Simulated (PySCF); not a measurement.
PySCF input file for Al2(mu-Me)2(F)4 (C₂H₆Al₂F₄), SMILES [CH3][Al]([F])[F].[F][Al]([F])[CH3] (of the two monomers; the molecule is their bridged dimer), neutral, multiplicity 1, r2SCAN-D4/def2-SVP. Geometry optimised at r2SCAN-D4/def2-SVP. The isomer is the one that the SMILES or the coordinates give; other isomers of the formula were not compared.

```python
import numpy as np
from pyscf import gto, scf, dft, df
from pyscf.hessian import thermo

mol = gto.M(
    atom='''
    Al    1.26329859   -0.00000000    0.00410883
    Al   -1.26329859    0.00000000    0.00410883
    C    -0.00000000    1.65535492   -0.09774067
    H     0.84776076    2.11982722    0.44535526
    H    -0.84776076    2.11982723    0.44535526
    H     0.00000000    2.05316381   -1.12463484
    F     2.04138808    0.00000001    1.47624700
    F     2.16976485   -0.00000001   -1.39102995
    C     0.00000000   -1.65535492   -0.09774064
    H    -0.84776076   -2.11982722    0.44535530
    H     0.84776076   -2.11982722    0.44535530
    H    -0.00000000   -2.05316383   -1.12463481
    F    -2.04138808    0.00000001    1.47624700
    F    -2.16976485   -0.00000001   -1.39102995
    ''',
    basis='def2-SVP',
    charge=0,
    spin=0,
    max_memory=1600,
    verbose=3,
)
mf = dft.RKS(mol, xc='r2scan').density_fit(auxbasis='def2-universal-jkfit')
mf.disp = 'd4'
mf.grids.level = 4
mf.conv_tol = 1e-11
mf.max_cycle = 100
mf.kernel()

# [left out here: the lines that compute and print the analytic Hessian (its translational invariance restored by hand, since the grid's response is missing), thermochemistry and intensities]
```

Log of the run:

```
[...]
Normal mode                   x     y     z       x     y     z       x     y     z
       0  Al                 0.02  0.00 -0.00   -0.00  0.00 -0.01   -0.07 -0.00 -0.00
       1  Al                 0.02  0.00  0.00    0.00 -0.00 -0.01   -0.07  0.00  0.00
       2   C                -0.11 -0.00 -0.00   -0.00 -0.01 -0.10    0.01 -0.00  0.00
       3   H                 0.12 -0.38 -0.00   -0.04 -0.21  0.15    0.00  0.03 -0.01
       4   H                 0.12  0.38  0.00    0.04 -0.21  0.15    0.00 -0.03  0.01
       5   H                 0.14  0.00  0.00    0.00  0.42  0.07   -0.00 -0.00 -0.00
       6   F                 0.01 -0.00  0.02    0.02 -0.00  0.03    0.05  0.00  0.08
       7   F                 0.01  0.00 -0.02   -0.03 -0.00  0.03    0.05 -0.00 -0.08
       8   C                -0.11 -0.00  0.00   -0.00  0.01 -0.10    0.01  0.00  0.00
       9   H                 0.12 -0.38  0.00    0.04  0.21  0.15    0.00  0.03  0.01
      10   H                 0.12  0.38 -0.00   -0.04  0.21  0.15    0.00 -0.03 -0.01
      11   H                 0.14  0.00 -0.00    0.00 -0.42  0.07   -0.00  0.00 -0.00
      12   F                 0.01 -0.00 -0.02   -0.02  0.00  0.03    0.05 -0.00 -0.08
      13   F                 0.01  0.00  0.02    0.03  0.00  0.03    0.05  0.00  0.08
Mode                                21                  22                  23
Irrep
Freq [cm^-1]                      807.7618            931.1962            955.1814
Reduced mass [au]                  19.4156             21.7480             11.9837
Force const [Dyne/A]                7.4639             11.1109              6.4419
Char temp [K]                    1162.1894           1339.7840           1374.2934
Normal mode                   x     y     z       x     y     z       x     y     z
       0  Al                -0.09 -0.00 -0.01    0.01 -0.00 -0.10   -0.01 -0.00  0.10
       1  Al                 0.09 -0.00 -0.01    0.01 -0.00  0.10    0.01  0.00  0.10
       2   C                 0.00 -0.01  0.00    0.00 -0.00 -0.00   -0.00 -0.00 -0.03
       3   H                 0.01 -0.03  0.00   -0.00 -0.01  0.01   -0.02 -0.04  0.04
       4   H                -0.01 -0.03  0.00   -0.00  0.01 -0.01    0.02 -0.04  0.04
       5   H                 0.00 -0.03 -0.01   -0.02  0.00  0.00    0.00  0.11  0.02
       6   F                 0.04 -0.00  0.08    0.04 -0.00  0.07   -0.03  0.00 -0.07
       7   F                 0.05 -0.00 -0.07   -0.04  0.00  0.07    0.04  0.00 -0.06
       8   C                 0.00  0.01  0.00    0.00  0.00  0.00   -0.00  0.00 -0.03
       9   H                -0.01  0.03  0.00   -0.00 -0.01 -0.01    0.02  0.04  0.04
      10   H                 0.01  0.03  0.00   -0.00  0.01  0.01   -0.02  0.04  0.04
      11   H                -0.00  0.03 -0.01   -0.02  0.00 -0.00    0.00 -0.11  0.02
      12   F                -0.04  0.00  0.08    0.04 -0.00 -0.07    0.03  0.00 -0.07
      13   F                -0.05 -0.00 -0.07   -0.04 -0.00 -0.07   -0.04  0.00 -0.06
Mode                                24                  25                  26
Irrep
Freq [cm^-1]                     1270.1786           1270.9140           1405.7925
Reduced mass [au]                   1.1738              1.1534              1.0653
Force const [Dyne/A]                1.1157              1.0976              1.2404
Char temp [K]                    1827.5042           1828.5623           2022.6223
Normal mode                   x     y     z       x     y     z       x     y     z
       0  Al                -0.00 -0.00 -0.00   -0.01  0.00 -0.00    0.00  0.00 -0.00
       1  Al                 0.00 -0.00 -0.00    0.01  0.00 -0.00    0.00 -0.00  0.00
       2   C                 0.00 -0.08  0.01    0.00 -0.07  0.01    0.05  0.00 -0.00
       3   H                -0.12  0.32 -0.13   -0.12  0.33 -0.13   -0.02 -0.18  0.26
       4   H                 0.12  0.32 -0.13    0.12  0.33 -0.13   -0.02  0.18 -0.26
       5   H                -0.00  0.35  0.16   -0.00  0.35  0.16   -0.52 -0.00 -0.00
       6   F                 0.00  0.00  0.00    0.00 -0.00  0.00   -0.00 -0.00  0.00
       7   F                 0.00  0.00 -0.00    0.00 -0.00 -0.00    0.00  0.00  0.00
       8   C                -0.00 -0.08 -0.01    0.00  0.07  0.01   -0.05  0.00 -0.00
       9   H                -0.12  0.32  0.13    0.12 -0.33 -0.13    0.02  0.18  0.26
      10   H                 0.12  0.32  0.13   -0.12 -0.33 -0.13    0.02 -0.18 -0.26
      11   H                 0.00  0.35 -0.16   -0.00 -0.35  0.16    0.52 -0.00  0.00
      12   F                -0.00  0.00  0.00   -0.00 -0.00  0.00   -0.00  0.00 -0.00
      13   F                -0.00  0.00 -0.00   -0.00 -0.00 -0.00   -0.00 -0.00 -0.00
Mode                                27                  28                  29
Irrep
Freq [cm^-1]                     1411.9108           1419.0978           1426.1606
Reduced mass [au]                   1.0612              1.0425              1.0369
Force const [Dyne/A]                1.2464              1.2370              1.2426
Char temp [K]                    2031.4253           2041.7657           2051.9276
Normal mode                   x     y     z       x     y     z       x     y     z
       0  Al                -0.00  0.00  0.01    0.00 -0.01  0.00   -0.00 -0.00 -0.00
       1  Al                -0.00 -0.00 -0.01   -0.00 -0.01  0.00    0.00 -0.00 -0.00
       2   C                 0.05  0.00 -0.00    0.00  0.00 -0.04   -0.00  0.00 -0.03
       3   H                -0.02 -0.18  0.26   -0.30  0.15  0.32   -0.30  0.16  0.31
       4   H                -0.02  0.18 -0.26    0.30  0.15  0.32    0.30  0.16  0.31
       5   H                -0.52 -0.00 -0.00   -0.00 -0.20 -0.11    0.00 -0.21 -0.11
       6   F                 0.00 -0.00 -0.00   -0.00  0.00 -0.00    0.00  0.00 -0.00
       7   F                 0.00  0.00 -0.00   -0.00  0.00 -0.00    0.00  0.00  0.00
       8   C                 0.05 -0.00 -0.00    0.00  0.00  0.04   -0.00 -0.00 -0.03
       9   H                -0.02 -0.18 -0.26   -0.30  0.15 -0.32    0.30 -0.16  0.31
      10   H                -0.02  0.18  0.26    0.30  0.15 -0.32   -0.30 -0.16  0.31
      11   H                -0.52  0.00 -0.00   -0.00 -0.20  0.11    0.00  0.21 -0.11
      12   F                 0.00  0.00  0.00   -0.00  0.00  0.00   -0.00  0.00 -0.00
      13   F                 0.00 -0.00  0.00    0.00  0.00 -0.00   -0.00  0.00  0.00
Mode                                30                  31                  32
Irrep
Freq [cm^-1]                     3004.2115           3005.2801           3069.4785
Reduced mass [au]                   1.0458              1.0457              1.0937
Force const [Dyne/A]                5.5612              5.5648              6.0713
Char temp [K]                    4322.3915           4323.9290           4416.2961
Normal mode                   x     y     z       x     y     z       x     y     z
       0  Al                -0.00 -0.00 -0.00   -0.00  0.00 -0.00    0.00 -0.00 -0.00
       1  Al                 0.00 -0.00 -0.00    0.00  0.00 -0.00    0.00  0.00  0.00
       2   C                -0.00 -0.04 -0.01    0.00 -0.04 -0.01   -0.06 -0.00 -0.00
       3   H                 0.34  0.18  0.21    0.34  0.18  0.21    0.36  0.21  0.24
       4   H                -0.34  0.18  0.21   -0.34  0.18  0.21    0.36 -0.21 -0.24
       5   H                -0.00  0.09 -0.27    0.00  0.09 -0.27   -0.01  0.00 -0.00
       6   F                -0.00  0.00 -0.00   -0.00 -0.00 -0.00   -0.00  0.00 -0.00
       7   F                -0.00  0.00  0.00   -0.00 -0.00  0.00    0.00  0.00 -0.00
       8   C                -0.00 -0.04  0.01    0.00  0.04 -0.01    0.06 -0.00 -0.00
       9   H                 0.34  0.18 -0.21   -0.34 -0.18  0.21   -0.36 -0.21  0.24
      10   H                -0.34  0.18 -0.21    0.34 -0.18  0.21   -0.36  0.21 -0.24
      11   H                -0.00  0.09  0.27    0.00 -0.09 -0.27    0.01  0.00  0.00
      12   F                 0.00  0.00 -0.00    0.00 -0.00 -0.00   -0.00 -0.00  0.00
      13   F                 0.00  0.00  0.00    0.00 -0.00  0.00    0.00 -0.00 -0.00
Mode                                33                  34                  35
Irrep
Freq [cm^-1]                     3070.0735           3147.7343           3148.2294
Reduced mass [au]                   1.0933              1.1006              1.1010
Force const [Dyne/A]                6.0716              6.4250              6.4296
Char temp [K]                    4417.1523           4528.8888           4529.6011
Normal mode                   x     y     z       x     y     z       x     y     z
       0  Al                 0.00  0.00 -0.00   -0.00 -0.00 -0.00   -0.00  0.00 -0.00
       1  Al                 0.00 -0.00  0.00    0.00 -0.00 -0.00    0.00  0.00 -0.00
       2   C                -0.06  0.00  0.00    0.00  0.00 -0.06    0.00  0.00 -0.06
       3   H                 0.36  0.21  0.24    0.15  0.08  0.09    0.15  0.08  0.09
       4   H                 0.36 -0.21 -0.24   -0.15  0.08  0.09   -0.15  0.08  0.09
       5   H                -0.01 -0.00  0.00   -0.00 -0.22  0.57   -0.00 -0.22  0.57
       6   F                -0.00 -0.00 -0.00   -0.00  0.00 -0.00   -0.00 -0.00 -0.00
       7   F                 0.00 -0.00  0.00    0.00 -0.00  0.00    0.00  0.00  0.00
       8   C                -0.06  0.00 -0.00    0.00  0.00  0.06   -0.00 -0.00 -0.06
       9   H                 0.36  0.21 -0.24    0.15  0.08 -0.09   -0.15 -0.08  0.09
      10   H                 0.36 -0.21  0.24   -0.15  0.08 -0.09    0.15 -0.08  0.09
      11   H                -0.01 -0.00 -0.00    0.00 -0.22 -0.57   -0.00  0.22  0.57
      12   F                -0.00  0.00  0.00    0.00  0.00 -0.00    0.00 -0.00 -0.00
      13   F                 0.00  0.00 -0.00   -0.00 -0.00  0.00   -0.00  0.00  0.00
temperature 298.1500 [K]
pressure 101325.00 [Pa]
Rotational constants [GHz] 2.00270 0.97434 0.86220
Symmetry number 2
Zero-point energy (ZPE) 0.08401 [Eh]   220562.110 [J/mol]
                           tot       elec      trans        rot        vib
Entropy [J/mol/K]       435.568      0.000    172.044    118.236    145.288
Cv [J/mol/K]            167.090      0.000     12.472     12.472    142.147
Cp [J/mol/K]            175.405      0.000     20.786     12.472    142.147
Internal energy [J/mol]                      3718.434   3718.434 244033.690
Internal energy [Eh]   -963.52419  -963.61997
Enthalpy [J/mol]                             6197.391   3718.434 244033.690
Enthalpy [Eh]          -963.52324
Gibbs free energy [J/mol]                  -45097.497 -31533.721 200716.015
Gibbs free energy [Eh] -963.57271
mode   freq/cm-1   IR/(km/mol)
   1       50.05         8.158
   2      108.41         0.000
   3      150.39         2.747
   4      169.64         0.140
   5      169.94         0.895
   6      172.61         0.000
   7      183.52        11.837
   8      197.89         0.118
   9      210.74         0.000
  10      231.82        64.334
  11      232.16        85.608
  12      372.08         0.000
  13      376.54         0.550
  14      392.38        32.572
  15      512.64         0.119
  16      592.50       269.567
  17      597.12         0.000
  18      657.88        13.846
  19      664.90       124.840
  20      723.51        16.365
  21      765.19       245.150
  22      807.76         1.611
  23      931.20         0.440
  24      955.18       257.867
  25     1270.18        91.537
  26     1270.91         0.024
  27     1405.79         0.000
  28     1411.91        11.324
  29     1419.10         2.549
  30     1426.16        14.171
  31     3004.21        19.146
  32     3005.28         0.721
  33     3069.48         0.000
  34     3070.07         0.699
  35     3147.73         0.004
  36     3148.23         6.810
max |gradient| / (hartree/bohr): 0.00011743095398855774
APT charges: [ 1.6843  1.6843 -0.6364  0.0815  0.0815  0.0686 -0.6416 -0.6378 -0.6364
  0.0815  0.0815  0.0686 -0.6416 -0.6378]
```

The run converged.

Cost: roughly 19 core-minutes.
